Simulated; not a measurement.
Start from `C[CH](C)[GaH2]` and change one atom or group to get `C[CH](C)[AlH][Cl]`.

PBE0-D4/def2-TZVP geometries, multiplicity 1. Each molecule was computed in one conformer, which needn't be the lowest.

Scalar relativity is left out up to krypton.

```
                                        property  `C[CH](C)[GaH2]`
           HOMO energy (ωB97M-V/def2-TZVPP) / eV             -9.35
             HOMO–LUMO gap (PBE/def2-TZVPP) / eV              3.76
size of the dipole moment (B3LYP/def2-TZVPP) / D              0.78
               LUMO energy (PBE/def2-TZVPP) / eV             -2.27
            HOMO–LUMO gap (PBE0/def2-TZVPP) / eV              5.73
               HOMO energy (PBE/def2-TZVPP) / eV             -6.02
```

Give the same properties after the change, and the shifts. (An estimate is asked.)

Computed: 
```
                                        property  `C[CH](C)[AlH][Cl]`  shift
           HOMO energy (ωB97M-V/def2-TZVPP) / eV                -9.65  -0.30
             HOMO–LUMO gap (PBE/def2-TZVPP) / eV                 4.27   0.51
size of the dipole moment (B3LYP/def2-TZVPP) / D                 1.83   1.05
               LUMO energy (PBE/def2-TZVPP) / eV                -1.98   0.29
            HOMO–LUMO gap (PBE0/def2-TZVPP) / eV                 6.26   0.53
               HOMO energy (PBE/def2-TZVPP) / eV                -6.25  -0.23
```

With PBE0 the HOMO falls by 0.29 eV and the LUMO rises by 0.25 eV, so the gap widens by about 0.54 eV. PBE moves the HOMO by -0.23 eV and ωB97M-V by -0.30 eV. Dipoles are sizes alone; their direction can turn.

B3LYP here is the variant with VWN-RPA as its local correlation; programs differ in this.

Positive LUMOs are unbound, so they and the gaps depend on the basis.

Wall times of runs on species here (13 atoms): PBE0-D4/def2-TZVPP single point (2 runs), 3 to 3.4 s each; B97M-V/def2-TZVPP single point (2 runs), 9 to 10 s each; wB97M-V/def2-TZVPP single point (2 runs), 12 to 13 s each; PBE0-D4/def2-TZVP relaxation (2 runs), 84 s to 1.8 min each; PBE0-D4/def2-TZVP vibrational analysis (2 runs), 2.5 to 3.1 min each. They ran on 4 threads of Arm Neoverse V2 (where recorded). Some hosts were shared, so the times are rough. The program was a development build.
